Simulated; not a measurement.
All-electron atom: Ds I in [Rn] 5f14 6d8.5 7s1 7d0.5 (fractional occupations, a model configuration). Calculated with a radial shooting solver on a logarithmic mesh with Libxc functionals: scalar-relativistic Kohn-Sham, PBE, spin-polarised, spherical densities, point nucleus; open shells are filled with parallel spins first (spin-orbit coupling, left out, can overturn this in heavy ions).

Radial electron density D(r) = 4 pi r^2 rho(r):

| r (bohr) | D(r) (e/bohr) | spin D(r) |
|---|---|---|
| 0.000662 | 42.11 | 0.00159 |
| 0.0009489 | 60.45 | 0.00223 |
| 0.001371 | 84.88 | 0.00299 |
| 0.001981 | 114.1 | 0.00373 |
| 0.002862 | 144.1 | 0.00415 |
| 0.004102 | 166.3 | 0.00377 |
| 0.005927 | 172.1 | 0.00222 |
| 0.008564 | 158.2 | 0.0000531 |
| 0.01237 | 144.0 | -0.000276 |
| 0.01774 | 163.9 | 0.00418 |
| 0.02562 | 215.2 | 0.0125 |
| 0.03702 | 222.6 | 0.0227 |
| 0.05349 | 182.4 | 0.0477 |
| 0.07667 | 211.1 | 0.0614 |
| 0.1108 | 210.3 | -0.000369 |
| 0.1601 | 153.5 | 0.0573 |
| 0.2313 | 174.5 | 0.0813 |
| 0.3315 | 93.44 | 0.0448 |
| 0.4789 | 71.67 | 0.200 |
| 0.692 | 53.05 | 0.0810 |
| 0.9998 | 25.85 | 0.400 |
| 1.433 | 13.05 | 1.15 |
| 2.07 | 5.208 | 1.26 |
| 2.992 | 1.479 | 0.532 |
| 4.322 | 0.2090 | 0.0819 |
| 6.195 | 0.01895 | 0.0119 |
| 8.951 | 0.02328 | 0.0232 |
| 12.93 | 0.04446 | 0.0445 |
| 18.69 | 0.02314 | 0.0231 |
| 26.78 | 0.002864 | 0.00286 |

D(r) has 6 maxima, at r = 0.00543, 0.0318, 0.0929, 0.219, 0.507, 13.9 bohr, and minima at 0.0126, 0.0566, 0.159, 0.421, 7.04 bohr, inside which lie 1.78, 10.49, 30.27, 62.92, 109.52 electrons.

Cost: the calculation behind this took 1.2 s on one thread (processor not recorded).
